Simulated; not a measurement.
Input:

```yaml
crystal:
  periodic: [false, false, false]
  atoms:
    - { symbol: Li, position_ang: [1.18519, -2.424043, 1.617418] }
    - { symbol: O, position_ang: [0.647928, -1.017766, 0.872486] }
    - { symbol: Zn, position_ang: [-0.051574, 0.164505, -0.170639] }
    - { symbol: O, position_ang: [-0.272256, 1.577261, -1.267768] }
    - { symbol: H, position_ang: [-1.120194, 1.522343, -1.723531] }
basis:
  gaussian: { orbitals: def2-SVP }
hamiltonian:
  xc: pbe0
md:
  timestep: 0.25
  n_steps: 100
  ensemble: nvt_langevin
  temperature: 100.0
  initial_velocities: maxwell_boltzmann
  seed: 524809
  friction: 0.02
  temperature_schedule:
    - { n_steps: 25, end_temperature: 100.0 }
    - { n_steps: 75, end_temperature: 200.0 }
scf:
  lower_state_search: "off"
```

Launched with:

```bash
$ dft run input.yaml --threads 1 --pin off --max-ram 2048MiB --backend cpu --events-out ev --progress --plain --runs-dir out
```

Hardware: 1 thread of Intel(R) Xeon(R) Platinum 8488C (Sapphire Rapids), with other jobs on the host.

Roughly how long does this run take, and how much memory?

2.8 min, with a peak of 0.14 GiB, for 101 ionic steps.
